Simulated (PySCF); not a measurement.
C5H5Cl2O2: g tensor and hyperfine couplings

C₅H₅Cl₂O₂ (doublet state).
Structure used (GFN2-xTB), in Å, numbered top down from 1:
```xyz
14
C5H5Cl2O2 angstrom
C      1.8681    0.4484    0.1963
C      0.6756   -0.0097    0.9347
C     -0.2680   -0.4368   -0.1683
O     -0.9574    0.5466   -0.8695
C     -1.6949    1.4536   -0.2297
O     -1.8851    1.5434    0.9430
C     -0.3637   -1.6891   -0.6405
Cl    -1.3522   -2.0842   -1.9934
Cl     0.4914   -3.0028    0.0452
H      2.5788   -0.2704   -0.1622
H      1.9198    1.4518   -0.1805
H      0.2179    0.7863    1.5211
H      0.8895   -0.8659    1.5726
H     -2.1203    2.1285   -0.9909
```

The hyperfine couplings belong to this conformer and change with its torsions.

As a line formula: `[CH2]CC(OC=O)=C(Cl)Cl` [radical].

The calculation used PySCF 2.14.0, UKS B3LYP, pcH-1 on C Cl H O, non-relativistic, mean-field spin-orbit, GIAO. Geometry: GFN2-xTB, one conformer, isolated molecule. The geometry wasn't refined by DFT: couplings that depend on bond lengths, twists or pyramidal angles can differ widely from those at the functional's own minimum. No stability test was run, so a lower SCF solution isn't excluded.

```json
{
 "g1, g2, g3": "2.00251, 2.00312, 2.00375",
 "g_iso": "2.00313",
 "Form of g": "rhombic: the two nearest values differ by 49 % of g3 − g1",
 "⟨S²⟩": "0.7552 (exact 0.7500)",
 "α and β electrons": "43, 42",
 "HOMO–LUMO gap, α and β orbitals": "4.92, 4.81 eV"
}
```

Isotropic coupling and dipolar principal values T1 to T3, in G (MHz turned into gauss with g_iso; 10 G = 1 mT):

| atom | isotope | a_iso | of which spin–orbit | T1 | T2 | T3 | Mulliken spin population |
| --- | --- | --- | --- | --- | --- | --- | --- |
| C1 | 13C | 34.0 | 0.0 | -28.7 | -28.3 | 57.1 | 1.05 |
| C2 | 13C | -8.7 | 0.0 | -0.8 | 0.2 | 0.6 | -0.07 |
| C3 | 13C | 28.9 | 0.0 | -4.4 | -0.7 | 5.1 | -0.01 |
| O4 | 17O | 0.3 | 0.0 | -0.3 | 0.0 | 0.3 | 0.00 |
| C5 | 13C | -0.4 | 0.0 | -0.3 | -0.1 | 0.3 | 0.00 |
| O6 | 17O | -0.1 | 0.0 | -0.2 | 0.1 | 0.2 | 0.00 |
| C7 | 13C | 4.3 | 0.0 | -3.1 | -2.7 | 5.8 | 0.08 |
| Cl8 | 35Cl | 0.8 | 0.0 | -1.2 | -0.8 | 1.9 | 0.01 |
| Cl9 | 35Cl | 0.2 | 0.0 | -0.9 | -0.4 | 1.3 | 0.01 |
| H10 | 1H | -21.4 | 0.0 | -13.7 | -0.3 | 13.9 | -0.04 |
| H11 | 1H | -22.1 | 0.0 | -13.8 | -0.1 | 13.9 | -0.05 |
| H12 | 1H | 8.8 | 0.0 | -1.7 | -1.6 | 3.3 | 0.01 |
| H13 | 1H | 12.5 | 0.0 | -1.8 | -1.5 | 3.3 | 0.01 |
| H14 | 1H | 0.0 | 0.0 | -0.3 | -0.3 | 0.5 | 0.00 |

The largest Mulliken spin populations are on C1 (+1.05), C7 (+0.08) and C2 (-0.07). No atom but C1 exceeds +0.15. The angles at C1 add up to 358.5°, so it is nearly planar; its axial dipolar tensor and the negative couplings of its protons fit spin in a p orbital normal to that plane.

Under fast tumbling the dipolar parts average out, and these isotropic splittings remain: 2 × 1H (H10/H11, I = 1/2, 3 lines) with 2.18 mT, 2 × 1H (H12/H13, I = 1/2, 3 lines) with 1.07 mT and 1 × 35Cl (Cl8, I = 3/2, 4 lines) with 0.08 mT.

Means are taken over nuclei equivalent by connectivity, which assumes that they swap fast. The 1H value of +29.9 MHz is a mean of couplings from 24.7 to 35.0 MHz in this one geometry, not an average over conformers.

Main isotope only: 35Cl (natural samples also hold 24 % 37Cl, magnetic too, which adds its own pattern).

The 13C coupling of C1 (95.3 MHz) shows only in satellite lines or after enrichment, since that isotope makes up about 1.07 % of natural carbon.

The PySCF run behind this (14 atoms in its input) took 1.7 min of wall time on one thread of Arm Neoverse V2, with a peak memory of 1.1 GiB. The host was shared, so the time is rough.
